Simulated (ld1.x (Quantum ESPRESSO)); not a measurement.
# Plane-wave convergence, ultrasoft potential for uranium (U)

| Item | Value |
| --- | --- |
| Element | uranium (U) |
| Generator | ld1.x (Quantum ESPRESSO) 7.5 |
| Type | ultrasoft |
| Functional | PBE |
| Relativity | scalar-relativistic |
| Frozen core | [Xe] 4f14 5d10 |
| Valence charge | 14 |
| Reference configuration | 5f3 6s2 6p6 6d1 7s2 7p0 |
| Partial waves | 6s (bound): rcut 1.85, rcutus 1.95 bohr; 7s (bound): rcut 1.85, rcutus 1.95 bohr; 6p (bound): rcut 2.80, rcutus 3.20 bohr; 7p (bound, empty): rcut 2.80, rcutus 3.20 bohr; 6d (bound): rcut 3.20, rcutus 4.30 bohr; 6d channel at 2.25 Ry: rcut 3.20, rcutus 4.30 bohr; 5f (bound): rcut 1.05, rcutus 1.35 bohr; 5f channel at 1.8 Ry: rcut 1.05, rcutus 1.35 bohr |
| Local potential | all-electron potential smoothed inside 3.30 bohr (lloc = -2) |
| Core correction | Bessel-smoothed model core, default radius (core density twice the valence density) |
| Augmentation charge | PSQ, radius 0.80 bohr |

The pseudo-atom Hamiltonian at the reference potential is diagonalised in spherical Bessel functions j_l(qr) that vanish at 20 bohr, with q² up to the cutoff. All-electron valence levels (Ry): 6s -3.5175, 7s -0.3112, 6p -1.7080, 7p -0.0845, 6d -0.1709, 5f -0.2456.

How do the lowest levels (Ry) of each channel move with the cutoff, and are there ghosts?

| cutoff (Ry) | s #1 | s #2 | s #3 | p #1 | p #2 | p #3 | d #1 | f #1 | Σ f·Δε (mRy) |
| --- | --- | --- | --- | --- | --- | --- | --- | --- | --- |
| 8 | -3.4816 | -0.3094 | -0.0012 | -1.7074 | -0.0681 | 0.0568 | -0.1709 | 0.0933 | 1096.5 |
| 15 | -3.5171 | -0.3111 | -0.0014 | -1.7080 | -0.0841 | 0.0501 | -0.1709 | 0.0932 | 1018.0 |
| 25 | -3.5174 | -0.3111 | -0.0014 | -1.7080 | -0.0844 | 0.0500 | -0.1709 | 0.0929 | 1016.4 |
| 40 | -3.5175 | -0.3111 | -0.0014 | -1.7080 | -0.0844 | 0.0500 | -0.1709 | 0.0307 | 829.5 |
| 55 | -3.5176 | -0.3112 | -0.0014 | -1.7080 | -0.0844 | 0.0500 | -0.1709 | -0.2023 | 130.2 |
| 80 | -3.5176 | -0.3112 | -0.0014 | -1.7080 | -0.0844 | 0.0500 | -0.1709 | -0.2445 | 3.9 |
| 110 | -3.5176 | -0.3112 | -0.0014 | -1.7080 | -0.0844 | 0.0500 | -0.1709 | -0.2454 | 1.1 |
| 160 | -3.5176 | -0.3112 | -0.0014 | -1.7080 | -0.0844 | 0.0500 | -0.1709 | -0.2456 | 0.3 |
| 400 | -3.5176 | -0.3112 | -0.0014 | -1.7080 | -0.0844 | 0.0500 | -0.1709 | -0.2457 | 0.0 |

Result: no extra level below or beside the all-electron valence levels (s, p, d, f tested); 10 mRy is reached at 70 Ry and 1 mRy at 120 Ry.

Test run stopped at test 4 of 7 (negative rho).

Timing: the calculation behind this took 2 s (wall time) on one thread (processor not recorded).
